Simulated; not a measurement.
A set of 12 reactions (ligand exchange), with CCSD(T)/CBS values in kJ/mol:

```
                                                                                    reaction      ΔE
                          `CO[SiH2][CH](F)[InH2]` + `N=C=O` → `O=C=[N][InH2]` + `CO[SiH2]CF`   -73.5
                                `[NH2][Ga]([NH2])[Br]` + NH₃ → `[NH2][Ga]([NH2])[NH2]` + HBr   104.0
                               `C[SiH]([AlH2])O[SiH3]` + NH₃ → `C[SiH](N)O[SiH3]` + `[AlH3]`   -80.6
                                 `N=C[SiH2]N` + `N[SiH](O)Cl` → `N[SiH2]O[SiH](N)Cl` + `C=N`  -135.5
              `[CH3][Al]([NH2])[SiH2][SiH3]` + H₂S → `[CH3][Al]([NH2])[SH]` + `[SiH3][SiH3]`   -99.5
                                        `[Cl][GaH][Br]` + `CCNC` → `CC[N](C)[GaH][Cl]` + HBr    73.3
                      `CC[N](C)[Hf]([OH])([OH])[F]` + HI → `[OH][Hf]([OH])([F])[I]` + `CCNC`   -96.6
                     `[CH3][Ge]([NH2])([F])[Cl]` + CH₃OH → `C[O][Ge]([CH3])([NH2])[F]` + HCl    33.3
                                  `C[CH2][GeH3]` + `[NH2][GeH3]` → `[GeH3][NH][GeH3]` + `CC`   -25.7
             `[AlH2][SiH2][SiH2][GaH2]` + `O[SiH3]` → `[AlH2][SiH2]O[SiH3]` + `[SiH3][GaH2]`   -64.7
`[SiH3]C([SiH3])(Cl)Cl` + `[OH][In]([OH])[SH]` → `[OH][In]([SH])[O][SiH3]` + `[SiH3]C(Cl)Cl`  -107.2
                               `O[SiH2][AsH2]` + `CN[SiH3]` → `CN([SiH3])[AsH2]` + `O[SiH3]`    58.7
```

Computed with an electronic-structure code on PBE0-D4/def2-TZVP structures; ΔE is electronic, products minus reactants. CCSD(T)/CBS is the MP2 limit (def2-TZVPP, def2-QZVPP) plus CCSD(T) − MP2 in def2-TZVPP, frozen cores. This one scheme is used for every species. DFT in def2-TZVPP. B3LYP here is the variant with VWN-RPA as its local correlation; programs differ in this. Elements past krypton have def2 core potentials. For As, Br, Ga, Ge, Hf, I, In outer-core shells are correlated without core-valence functions, which leaves a few kJ/mol of doubt a bond. Scalar relativity is left out up to krypton. Each species was taken in one conformer, which may not be the lowest. Close contacts that the SMILES don't draw, and that count in the energies: In···O 2.47 Å in `CO[SiH2][CH](F)[InH2]`.

Task: Give the mean, mean absolute and largest difference (level minus CCSD(T)/CBS, kJ/mol) for: r2SCAN-D4, PBE0-D4, ωB97X-V, ωB97M-V, PBE, r2SCAN, B3LYP, HF/def2-TZVPP, SCS-MP2/def2-TZVPP, CCSD(T)/def2-TZVPP, MP2/def2-QZVPP, SCS-MP2/def2-QZVPP, MP2/CBS(def2), CCSD/CBS(def2). (Estimate.)

Result: Computed: 
```csv
level,mean,mean absolute,largest
r2SCAN-D4,3.8,4.2,9.4
PBE0-D4,7.6,8.4,17.2
ωB97X-V,0.0,2.9,9.3
ωB97M-V,0.3,3.6,10.2
PBE,11.1,11.4,23.3
r2SCAN,3.8,4.7,11.6
B3LYP,0.3,6.7,17.8
HF/def2-TZVPP,-11.8,22.7,-46.1
SCS-MP2/def2-TZVPP,-5.3,6.2,-13.7
CCSD(T)/def2-TZVPP,-0.7,2.4,6.5
MP2/def2-QZVPP,-2.8,3.6,-8.8
SCS-MP2/def2-QZVPP,-5.3,5.8,-13.0
MP2/CBS(def2),-2.1,3.3,-8.5
CCSD/CBS(def2),-1.6,3.0,-6.3
```

The largest T1 diagnostic in the set is 0.018, for `N=C=O` (customary mark 0.02).

CCSD(T)/CBS is a level of theory with its own doubt, and the functionals carry their triple-zeta basis error, so these figures describe this set and don't rank the functionals.

Wall-clock times of runs on species here (2 to 18 atoms): PBE0-D4/def2-TZVPP single point (44 runs), 0.2 to 11 s each on 2 to 4 threads, plus one NVIDIA H100 GPU for 7 of the runs; B97M-V/def2-TZVPP single point (34 runs), 0.55 to 19 s each on 2 to 4 threads, plus one NVIDIA H100 GPU for 2 of the runs; wB97M-V/def2-TZVPP single point (44 runs), 0.7 to 23 s each on 2 to 4 threads, plus one NVIDIA H100 GPU for 7 of the runs; CCSD(T)/def2-QZVPP single point (12 runs), 0.95 s to 4.8 min each on 2 threads, plus one NVIDIA H100 GPU for 2 of the runs; CCSD(T)/def2-TZVPP single point (44 runs), 0.25 s to 13 min each on 2 to 4 threads, plus one NVIDIA H100 GPU for 8 of the runs; PBE0-D4/def2-TZVP vibrational analysis (33 runs), 1.5 s to 5 min each on 2 to 4 threads, plus one NVIDIA H100 GPU for one of the runs. They ran on various AMD EPYC, Arm Neoverse and Intel Xeon processors (where recorded). Some hosts and some GPUs were shared with other jobs. The program was a development build.
